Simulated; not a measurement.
A structure relaxed at PBE0-D4/def2-TZVP, charge 0, multiplicity 1:

```xyz
13

C     1.997   -0.642   -0.652
C     1.046   -0.818    0.271
B    -0.301   -0.055    0.280
C    -1.133    0.017    1.603
In   -1.027    0.993   -1.595
H     2.965   -1.132   -0.601
H     1.851    0.028   -1.497
H     1.280   -1.496    1.095
H    -2.213    0.119    1.477
H    -0.928   -0.804    2.299
H    -0.805    0.939    2.110
H    -0.500    2.556   -2.151
H    -2.232    0.296   -2.639
```

(1) Give its formula and SMILES.

(2) Point group (tolerance 0.08 Å, 0.16 Å for H)?

(3) Summarise the bond lengths by kind.

Answers

(1) C3H8BIn, `C=C[B](C)[InH2]`.

(2) C1.

(3) 1 × C–C 1.337 Å; 6 × C–H 1.086 to 1.102 Å; 2 × B–C 1.548 to 1.565 Å; 1 × B–In 2.267 Å; 2 × H–In 1.740 to 1.741 Å.

All numbers were calculated with an electronic-structure code.

Wall-clock times of runs on this molecule (13 atoms): PBE0-D4/def2-TZVP relaxation, 50 s; PBE0-D4/def2-TZVP vibrational analysis, 91 s. They ran on 4 threads of AMD EPYC 9R45. The hosts were shared, so the times are rough. The program was a development build.
